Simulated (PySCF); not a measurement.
HgI₂ (SMILES [I][Hg][I]), singlet, at a GFN2-xTB geometry (such geometries of metal compounds can be far from the true shape) (core potentials on Hg, I).

Input for PySCF:
```python
from pyscf import gto, scf, dft

mol = gto.Mole()
mol.atom = '''
    Hg    0.00000000    0.00000000    0.00000000
    I     0.00000000    0.00000000    2.59145947
    I    -0.00000000   -0.00000000   -2.59145947
'''
mol.basis = 'def2-sv(p)'
mol.ecp = {'Hg': 'def2-sv(p)', 'I': 'def2-sv(p)'}
mol.verbose = 4
mol.build()

mf = dft.RKS(mol)
mf.xc = 'camb3lyp'
mf = mf.density_fit(auxbasis='def2-universal-jkfit')
mf.kernel()
```

**Question.** What is the computed number of basis functions (PySCF with DF-CAMB3LYP/def2-SV(P))?

**Answer.** 77

**Question.** Give the dipole moment at the level DF-CAMB3LYP/def2-SV(P).

**Answer.** 0.00 D

**Question.** What is the computed HOMO energy (DF-CAMB3LYP/def2-SV(P))?

**Answer.** -8.86 eV

**Question.** What total energy does DF-CAMB3LYP/def2-SV(P) give?

**Answer.** -748.9257 Eh

**Question.** What is the computed HOMO-LUMO gap (DF-CAMB3LYP/def2-SV(P))?

**Answer.** 7.05 eV
